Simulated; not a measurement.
C$_{2}$H$_{6}$AlN, SMILES `C[N]1[CH2][AlH]1`, 10 atoms. The species carries charge 0 and has multiplicity 1. All runs use 2 threads of an Arm Neoverse V2 on a shared host. Correlated methods freeze the cores.

(1) Give the basis size and wall time and peak host memory of each of these runs. RKS PBE0-D4/def2-TZVP relaxation (8 steps); RHF-MP2/def2-QZVPP energy; RKS PBE0-D4/def2-TZVPP energy; RHF-CCSD(T)/def2-SVP energy; direct RPA on PBE orbitals/def2-TZVPP energy; RHF-CCSD(T)/def2-TZVPP energy; RKS PBE0-D4/def2-SVP energy; RKS HSE06 (plane-wave form)-D4/def2-TZVPP energy; RKS PBE0-D4/def2-QZVPP energy; RKS CAM-B3LYP-D4/def2-TZVPP energy; RKS PBE0-D4/def2-TZVP frequencies; RKS ωB97X-V/def2-TZVPP energy. (Estimate.)

Results:

(1) The calculation gave: Other jobs shared the machine, so times are rough.

| level | job | functions | wall time | peak host memory (GiB) |
| --- | --- | --- | --- | --- |
| RKS PBE0-D4/def2-SVP | energy | 90 | 1.2 s | 0.39 |
| RHF-CCSD(T)/def2-SVP | energy | 90 | 2.9 s | 0.39 |
| RKS PBE0-D4/def2-TZVPP | energy | 219 | 2.9 s | 0.42 |
| RKS HSE06 (plane-wave form)-D4/def2-TZVPP | energy | 219 | 3.4 s | 0.44 |
| RKS CAM-B3LYP-D4/def2-TZVPP | energy | 219 | 3.5 s | 0.48 |
| direct RPA on PBE orbitals/def2-TZVPP | energy | 219 | 6.5 s | 0.52 |
| RKS ωB97X-V/def2-TZVPP | energy | 219 | 9 s | 0.53 |
| RKS PBE0-D4/def2-QZVPP | energy | 421 | 9 s | 1.1 |
| RHF-MP2/def2-QZVPP | energy | 421 | 21 s | 2.2 |
| RKS PBE0-D4/def2-TZVP | relaxation (8 steps) | 166 | 29 s | 0.35 |
| RHF-CCSD(T)/def2-TZVPP | energy | 219 | 74 s | 3.3 |
| RKS PBE0-D4/def2-TZVP | frequencies | 166 | 2.3 min | 0.39 |
